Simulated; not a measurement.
**Molecular dynamics of Al24H2O**

Input file:

```yaml
accuracy: low
crystal:
  lattice:
    - [5.727565, 0.0, 0.0]
    - [0.0, 8.591347, 0.0]
    - [0.0, 0.0, 20.075]
  atoms:
    - { symbol: Al, position: [0.25, 0.1666667, 0.0498132] }
    - { symbol: Al, position: [0.75, 0.1666667, 0.0498132] }
    - { symbol: Al, position: [0.25, 0.5, 0.0498132] }
    - { symbol: Al, position: [0.75, 0.5, 0.0498132] }
    - { symbol: Al, position: [0.25, 0.8333333, 0.0498132] }
    - { symbol: Al, position: [0.75, 0.8333333, 0.0498132] }
    - { symbol: Al, position: [0.0, 0.0, 0.1506849] }
    - { symbol: Al, position: [0.5, 0.0, 0.1506849] }
    - { symbol: Al, position: [0.0, 0.3333333, 0.1506849] }
    - { symbol: Al, position: [0.5, 0.3333333, 0.1506849] }
    - { symbol: Al, position: [0.0, 0.6666667, 0.1506849] }
    - { symbol: Al, position: [0.5, 0.6666667, 0.1506849] }
    - { symbol: Al, position: [0.25, 0.1666667, 0.2515567] }
    - { symbol: Al, position: [0.75, 0.1666667, 0.2515567] }
    - { symbol: Al, position: [0.25, 0.5, 0.2515567] }
    - { symbol: Al, position: [0.75, 0.5, 0.2515567] }
    - { symbol: Al, position: [0.25, 0.8333333, 0.2515567] }
    - { symbol: Al, position: [0.75, 0.8333333, 0.2515567] }
    - { symbol: Al, position: [0.0, 0.0, 0.3524284] }
    - { symbol: Al, position: [0.5, 0.0, 0.3524284] }
    - { symbol: Al, position: [0.0, 0.3333333, 0.3524284] }
    - { symbol: Al, position: [0.5, 0.3333333, 0.3524284] }
    - { symbol: Al, position: [0.0, 0.6666667, 0.3524284] }
    - { symbol: Al, position: [0.5, 0.6666667, 0.3524284] }
    - { symbol: O, position: [0.2538558, 0.4999851, 0.4998463] }
    - { symbol: H, position: [0.2206097, 0.3930626, 0.5098089] }
    - { symbol: H, position: [0.416595, 0.5123533, 0.5098089] }
basis:
  ecutwfc: 420.0
kpoints:
  mp_grid: { grid: [2, 1, 1] }
hamiltonian:
  xc: pbe
scf:
  occupations: { method: fermi_dirac, width: 0.05 }
  lower_state_search: "off"
md:
  timestep: 0.75
  n_steps: 260
  ensemble: nve
  initial_velocities: zero
  seed: 315383
  initial_site_velocities:
    - { site: 24, velocity: [0.00708, 0.0, -0.019451] }
    - { site: 25, velocity: [0.00708, 0.0, -0.019451] }
    - { site: 26, velocity: [0.00708, 0.0, -0.019451] }
  constraints: [{ sites: [0, 1, 2, 3, 4, 5] }]
```

Command:

```bash
$ dft run input.yaml --threads 1 --pin off --max-ram 3072MiB --backend cpu --events-out ev --progress --plain --runs-dir out
```

It starts from an unrelaxed structure (largest force component 0.57 eV/Å).

Output, in part (step lines):

```
md step     0: t =     0.00 fs  T =   147.4 K  F+E_penalty+E_count = -13492.62035130 eV  E_kin = 0.400001 eV  conserved = -13492.22035022 eV  (9 SCF iters)
md step     1: t =     0.75 fs  T =   147.4 K  F+E_penalty+E_count = -13492.62058121 eV  E_kin = 0.400106 eV  conserved = -13492.22047562 eV  (6 SCF iters)
md step     2: t =     1.50 fs  T =   148.1 K  F+E_penalty+E_count = -13492.62263823 eV  E_kin = 0.401923 eV  conserved = -13492.22071572 eV  (6 SCF iters)
md step     3: t =     2.25 fs  T =   148.1 K  F+E_penalty+E_count = -13492.62294066 eV  E_kin = 0.402126 eV  conserved = -13492.22081504 eV  (6 SCF iters)
md step     4: t =     3.00 fs  T =   147.1 K  F+E_penalty+E_count = -13492.61993073 eV  E_kin = 0.399241 eV  conserved = -13492.22069011 eV  (6 SCF iters)
md step     5: t =     3.75 fs  T =   145.5 K  F+E_penalty+E_count = -13492.61540486 eV  E_kin = 0.394927 eV  conserved = -13492.22047777 eV  (4 SCF iters)
md step     6: t =     4.50 fs  T =   144.5 K  F+E_penalty+E_count = -13492.61253387 eV  E_kin = 0.392160 eV  conserved = -13492.22037368 eV  (3 SCF iters)
md step     7: t =     5.25 fs  T =   144.6 K  F+E_penalty+E_count = -13492.61289014 eV  E_kin = 0.392423 eV  conserved = -13492.22046682 eV  (3 SCF iters)
[... lines left out ...]
md step   260: t =   195.00 fs  T =   150.5 K  F+E_penalty+E_count = -13492.62898553 eV  E_kin = 0.408494 eV  conserved = -13492.22049135 eV  (7 SCF iters)
```

The steps, from the saved trajectory:

```json
{"time (fs)": "0.0", "T (K)": "147", "potential energy less start (eV)": "0.000", "conserved less start (meV/atom)": "0.00"}
{"time (fs)": "6.0", "T (K)": "145", "potential energy less start (eV)": "0.005", "conserved less start (meV/atom)": "-0.01"}
{"time (fs)": "12.0", "T (K)": "142", "potential energy less start (eV)": "0.013", "conserved less start (meV/atom)": "-0.01"}
{"time (fs)": "18.0", "T (K)": "137", "potential energy less start (eV)": "0.028", "conserved less start (meV/atom)": "0.00"}
{"time (fs)": "24.0", "T (K)": "132", "potential energy less start (eV)": "0.040", "conserved less start (meV/atom)": "-0.01"}
{"time (fs)": "30.0", "T (K)": "124", "potential energy less start (eV)": "0.063", "conserved less start (meV/atom)": "-0.02"}
{"time (fs)": "36.0", "T (K)": "111", "potential energy less start (eV)": "0.099", "conserved less start (meV/atom)": "0.00"}
{"time (fs)": "42.0", "T (K)": "99", "potential energy less start (eV)": "0.131", "conserved less start (meV/atom)": "-0.01"}
{"time (fs)": "48.0", "T (K)": "91", "potential energy less start (eV)": "0.153", "conserved less start (meV/atom)": "-0.02"}
{"time (fs)": "54.0", "T (K)": "84", "potential energy less start (eV)": "0.173", "conserved less start (meV/atom)": "-0.01"}
{"time (fs)": "60.0", "T (K)": "82", "potential energy less start (eV)": "0.179", "conserved less start (meV/atom)": "0.00"}
{"time (fs)": "66.0", "T (K)": "88", "potential energy less start (eV)": "0.162", "conserved less start (meV/atom)": "-0.01"}
{"time (fs)": "72.0", "T (K)": "96", "potential energy less start (eV)": "0.139", "conserved less start (meV/atom)": "-0.01"}
{"time (fs)": "78.0", "T (K)": "107", "potential energy less start (eV)": "0.109", "conserved less start (meV/atom)": "-0.01"}
{"time (fs)": "84.0", "T (K)": "123", "potential energy less start (eV)": "0.065", "conserved less start (meV/atom)": "-0.01"}
{"time (fs)": "90.0", "T (K)": "132", "potential energy less start (eV)": "0.043", "conserved less start (meV/atom)": "-0.01"}
{"time (fs)": "96.0", "T (K)": "133", "potential energy less start (eV)": "0.040", "conserved less start (meV/atom)": "-0.01"}
{"time (fs)": "102.0", "T (K)": "117", "potential energy less start (eV)": "0.083", "conserved less start (meV/atom)": "-0.02"}
{"time (fs)": "108.0", "T (K)": "89", "potential energy less start (eV)": "0.158", "conserved less start (meV/atom)": "-0.01"}
{"time (fs)": "114.0", "T (K)": "72", "potential energy less start (eV)": "0.205", "conserved less start (meV/atom)": "0.00"}
{"time (fs)": "120.0", "T (K)": "73", "potential energy less start (eV)": "0.202", "conserved less start (meV/atom)": "-0.01"}
{"time (fs)": "126.0", "T (K)": "88", "potential energy less start (eV)": "0.161", "conserved less start (meV/atom)": "-0.01"}
{"time (fs)": "132.0", "T (K)": "104", "potential energy less start (eV)": "0.117", "conserved less start (meV/atom)": "0.00"}
{"time (fs)": "138.0", "T (K)": "116", "potential energy less start (eV)": "0.085", "conserved less start (meV/atom)": "-0.01"}
{"time (fs)": "144.0", "T (K)": "120", "potential energy less start (eV)": "0.074", "conserved less start (meV/atom)": "-0.02"}
{"time (fs)": "150.0", "T (K)": "115", "potential energy less start (eV)": "0.087", "conserved less start (meV/atom)": "0.00"}
{"time (fs)": "156.0", "T (K)": "112", "potential energy less start (eV)": "0.096", "conserved less start (meV/atom)": "-0.01"}
{"time (fs)": "162.0", "T (K)": "114", "potential energy less start (eV)": "0.092", "conserved less start (meV/atom)": "-0.01"}
{"time (fs)": "168.0", "T (K)": "118", "potential energy less start (eV)": "0.078", "conserved less start (meV/atom)": "-0.01"}
{"time (fs)": "174.0", "T (K)": "128", "potential energy less start (eV)": "0.053", "conserved less start (meV/atom)": "-0.01"}
{"time (fs)": "180.0", "T (K)": "139", "potential energy less start (eV)": "0.024", "conserved less start (meV/atom)": "-0.01"}
{"time (fs)": "186.0", "T (K)": "147", "potential energy less start (eV)": "0.000", "conserved less start (meV/atom)": "-0.01"}
{"time (fs)": "192.0", "T (K)": "152", "potential energy less start (eV)": "-0.013", "conserved less start (meV/atom)": "-0.02"}
```

All steps were run. The conserved energy stayed within 0.017 meV per atom of its start (net change -0.0052 meV per atom), so the integration is sound. A run of 0.2 ps of so small a system gives no equilibrium averages. Limits of this set-up: coarse k mesh, thin slab, slab without dipole correction, no dispersion correction for a molecule that may bind weakly, low accuracy level.

Mean squared displacements from the first frame to the last: Al 0.01 Å², O 2.56 Å², H 4.21 Å².

Last frame:

```xyz
27
Lattice="5.7276 0.0000 0.0000 0.0000 8.5913 0.0000 0.0000 0.0000 20.0750" Properties=species:S:1:pos:R:3
Al 1.432 1.432 1.000
Al 4.296 1.432 1.000
Al 1.432 4.296 1.000
Al 4.296 4.296 1.000
Al 1.432 7.160 1.000
Al 4.296 7.160 1.000
Al -0.012 -0.010 2.956
Al 2.869 -0.008 2.962
Al -0.013 2.846 2.950
Al 2.864 2.843 2.937
Al -0.012 5.728 2.950
Al 2.862 5.734 2.933
Al 1.427 1.407 4.941
Al 4.264 1.443 4.952
Al 1.420 4.261 4.904
Al 4.264 4.257 4.990
Al 1.407 7.153 4.945
Al 4.283 7.127 4.955
Al -0.027 -0.007 6.883
Al 2.861 -0.010 6.942
Al 0.002 2.860 6.928
Al 2.812 2.828 6.959
Al 0.017 5.706 6.963
Al 2.830 5.722 6.914
O 3.015 4.594 9.839
H 3.513 3.937 10.343
H 3.726 5.092 9.361
```

Time of the run: 24 min on 1 thread of Arm Neoverse V2, on a shared host, peak memory 1.1 GiB.
